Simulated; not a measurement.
Species: Fr2.25+. Configuration: [Xe] 4f14 5d10 6p(up 2.5, down 2.5) 6s(up 1, down 0.75) (fractional occupations, a model configuration). Calculated with a radial shooting solver on a logarithmic mesh with Libxc functionals: scalar-relativistic Kohn-Sham, SCAN, spin-polarised, spherical densities, finite nucleus; meta-GGA in the generalised Kohn-Sham scheme; Fermi nuclear charge, rms radius 5.6951 fm.

Unscreened Slater integrals over Kohn-Sham orbitals (cm^-1). They are taken over the spin-up orbitals.

integral,value
"F0(6p,6p)",93505
"F2(6p,6p)",51378
"F0(6p,6s)",101610
"G1(6p,6s)",64365
"F0(6p,5d)",113980
"F2(6p,5d)",37738
"G1(6p,5d)",12441
"G3(6p,5d)",11406
"F0(6p,5p)",116760
"F2(6p,5p)",31153
"G0(6p,5p)",5360.0
"G2(6p,5p)",7357.4
"F0(6s,6s)",113500
"F0(6s,5d)",133960
"G2(6s,5d)",24650
"F0(6s,5p)",138390
"G1(6s,5p)",11418
"F0(5d,5d)",191640
"F2(5d,5d)",101330
"F4(5d,5d)",68536
"F0(5d,5p)",208800
"F2(5d,5p)",108180
"G1(5d,5p)",133860
"G3(5d,5p)",84058
"F0(5p,5p)",232680
"F2(5p,5p)",125860

Derived for the open shells (J is the average intra-shell exchange parameter used in DFT+U). 6p: J = F2/5 = 10280 cm^-1.

The calculation behind this needed 0.3 s on one thread (processor not recorded).
